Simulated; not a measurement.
All-electron atom: No2+ in [Rn] 5f11.5 7s1.5 7p1 (fractional occupations, a model configuration).

All-electron calculation, scalar-relativistic Kohn-Sham, SCAN, spin-unpolarised, spherical densities, finite nucleus; meta-GGA in the generalised Kohn-Sham scheme; Fermi nuclear charge, rms radius 5.9 fm (estimated from 0.836 A^(1/3) + 0.57 fm). Program: a radial shooting solver on a logarithmic mesh with Libxc functionals.

Energy parts (eV):
total: -994440.17
kinetic: 1229050.10
electron-nucleus: -2569186.06
Hartree: 361239.95
exchange-correlation: -15544.16

Orbitals (lengths in bohr, moments of r in powers of bohr):
orbital  occ.  eigenvalue (eV)   <1/r>
1s          2        -150126.0   149.8
2s          2        -29320.28   35.42
2p          6        -23342.25   27.63
3s          2        -7681.591   12.90
3p          6        -6055.325   10.75
3d         10        -4861.547   9.828
4s          2        -2103.644   5.648
4p          6        -1573.602   4.820
4d         10        -1116.442   4.340
4f         14        -661.5508   3.995
5s          2        -515.0862   2.619
5p          6        -344.4301   2.221
5d         10        -185.4819   1.879
6s          2         -95.6838   1.126
6p          6         -55.1485  0.8774
5f       11.5         -40.1581   1.362
7s        1.5         -21.8496  0.4489
7p          1         -13.8797  0.3427

The highest occupied level is 7p at -13.880 eV. Summed over all electrons, <r^2> = 71.11 bohr^2, which gives a Langevin (diamagnetic) susceptibility term of -56.3 x 10^-6 cm^3/mol.

Timing: the calculation behind this took 0.17 s (wall time) on one thread (processor not recorded).
